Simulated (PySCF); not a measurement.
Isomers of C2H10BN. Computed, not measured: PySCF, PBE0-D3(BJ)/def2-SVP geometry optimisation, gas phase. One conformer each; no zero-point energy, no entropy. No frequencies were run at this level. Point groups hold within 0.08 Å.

Problem. Rank from lowest to highest electronic energy at this level (kcal/mol).
A. `[BH3-:1][NH2+:2][CH2:3][CH3:4]` with B1–N2–C3–C4 180°
B. `C[BH-](C)[NH3+]`
C. `[BH3-][NH+](C)C`
D. `[CH3:1][BH2-:2][NH2+:3][CH3:4]` with C1–B2–N3–C4 180°
E. `[CH3:1][CH2:2][BH2-:3][NH3+:4]` with C1–C2–B3–N4 -62°

Solution. B (0.0), E (8.8), D (12.0), A (16.2), C (22.4).

```json
{"SMILES": "C[BH-](C)[NH3+]", "E (Eh)": "-161.54534", "E rel (kcal/mol)": "0.0", "dipole (D)": "5.04", "point group": "Cs", "A, B, C (MHz)": "7010, 6767, 3990"}
{"SMILES": "CC[BH2-][NH3+]", "E (Eh)": "-161.53139", "E rel (kcal/mol)": "8.8", "dipole (D)": "5.13", "point group": "C1", "A, B, C (MHz)": "11999, 4462, 3759"}
{"SMILES": "C[BH2-][NH2+]C", "E (Eh)": "-161.52624", "E rel (kcal/mol)": "12.0", "dipole (D)": "5.23", "point group": "Cs", "A, B, C (MHz)": "21502, 3513, 3278"}
{"SMILES": "[BH3-][NH2+]CC", "E (Eh)": "-161.51947", "E rel (kcal/mol)": "16.2", "dipole (D)": "5.86", "point group": "Cs", "A, B, C (MHz)": "23023, 3641, 3425"}
{"SMILES": "[BH3-][NH+](C)C", "E (Eh)": "-161.50960", "E rel (kcal/mol)": "22.4", "dipole (D)": "5.39", "point group": "Cs", "A, B, C (MHz)": "8192, 7703, 4631"}
```

Problem. How do the relative energies change in single points at PBE/pcSseg-2 (no added dispersion term) on the same geometries?

Solution. 
```json
{"SMILES": "C[BH-](C)[NH3+]", "PBE0-D3(BJ)/def2-SVP (kcal/mol)": "0.0", "PBE/pcSseg-2 (kcal/mol)": "0.0", "shift": "0.0"}
{"SMILES": "CC[BH2-][NH3+]", "PBE0-D3(BJ)/def2-SVP (kcal/mol)": "8.8", "PBE/pcSseg-2 (kcal/mol)": "9.3", "shift": "+0.5"}
{"SMILES": "C[BH2-][NH2+]C", "PBE0-D3(BJ)/def2-SVP (kcal/mol)": "12.0", "PBE/pcSseg-2 (kcal/mol)": "12.6", "shift": "+0.6"}
{"SMILES": "[BH3-][NH2+]CC", "PBE0-D3(BJ)/def2-SVP (kcal/mol)": "16.2", "PBE/pcSseg-2 (kcal/mol)": "17.4", "shift": "+1.2"}
{"SMILES": "[BH3-][NH+](C)C", "PBE0-D3(BJ)/def2-SVP (kcal/mol)": "22.4", "PBE/pcSseg-2 (kcal/mol)": "23.9", "shift": "+1.5"}
```

Each column counts from its own lowest isomer. The order is unchanged; the largest shift is 1.5 kcal/mol.

Wall time of the runs with 14 atoms in the input: PBE0-D3(BJ)/def2-SVP geometry optimisation (5 runs), 8.4 to 14 s each; PBE/pcSseg-2 NMR shielding (5 runs), 31 to 47 s each. They ran on one thread (processor not recorded). The times give a sense of scale, and aren't a controlled comparison.
